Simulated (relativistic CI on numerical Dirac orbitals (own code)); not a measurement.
## Ra XVI: sensitivity of the levels to the model

Base calculation: Dirac-Coulomb-Breit CI, KLI orbitals optimised for each configuration, model QED (radiative potential, 1s self-energy scaled to tabulated hydrogen-like ionisation energies), unscaled Slater integrals.

Configuration list (outside the closed core [Kr] 4d10 4f14): 5s2 5p6 5d5, 5s2 5p6 5d4 5f, 5s2 5p5 5d6, 5s2 5p6 5d4 6s, 5s2 5p6 5d4 6p, 5s 5p6 5d6, 5s2 5p6 5d3 5f 6s, 5s2 5p6 5d3 6s 6p, 5s2 5p6 5d4 7s, 5s2 5p6 5d3 6s2, 5s2 5p6 5d2 5f 6s2, 5s2 5p6 5d2 6s2 6p, 5s2 5p6 5d2 6s2 7s, 5p6 5d7, 5p5 5d8. Double excitations out of closed p, d and f shells are left out; levels of such configurations are missing from the list, as are those of other unlisted configurations, and high levels can miss mixing partners.

Variants: (1) P86 correlation estimate. Shifts of the energy above 5s2 5p6 5d5 4P_5/2, in cm⁻¹, for the lowest level and the first level of each name with at least 55 % of one term (blank where a level changes its place among those of its configuration and J or its character, or is not in the variant):

| Level | Base | Δ(1) |
| --- | --- | --- |
| 5s2 5p6 5d5 4P_5/2 | 0 | 0 |
| 5s2 5p6 5d5 4D_1/2 | 111211 | +2 |
| 5s2 5p6 5d5 2I_13/2 | 116125 | -2 |
| 5s2 5p6 5d5 2G_7/2 | 132090 | +3 |
| 5s2 5p6 5d5 4F_5/2 | 133666 | +1 |
| 5s2 5p6 5d5 2G_9/2 | 158002 | +1 |
| 5s2 5p6 5d5 2H_11/2 | 175473 | -1 |
| 5s2 5p6 5d5 2P_3/2 | 185364 | +4 |
| 5s2 5p6 5d5 2P_1/2 | 216533 | +5 |
| 5s2 5p6 5d4 6s 6D_3/2 | 618106 | +7531 |
| 5s2 5p6 5d4 6s 6D_5/2 | 636129 | +7531 |
| 5s2 5p6 5d4 6s 4H_11/2 | 693102 | +7531 |
| 5s2 5p6 5d4 6s 4H_13/2 | 699869 | +7531 |
| 5s2 5p5 5d6 6F°_11/2 | 704306 | +1072 |

At this charge energies of transitions that change n are usually good to better than 1 %, and those within a shell (Δn = 0) to a few per cent. Terms inside the open d or f shell come out 10 to 20 % too wide with unscaled integrals. Levels and lines within the n = 5 or 6 shells can be off by up to 10 % or somewhat more, and those that change n by about 2 %, since core polarisation is missing.

Ionisation energy from the two ground configurations alone: base 323.612 eV; P86 correlation estimate 325.362 eV. The NIST ASD value (theoretical) is 324 eV.

LS names give the leading component of a level, which can be under half, so a name can repeat, a term be missing and a line seem to break the LS rules.

Timing: two timed runs behind this needed 2 s of wall time each, on one thread of Arm Neoverse V1. The hosts were shared with other jobs.
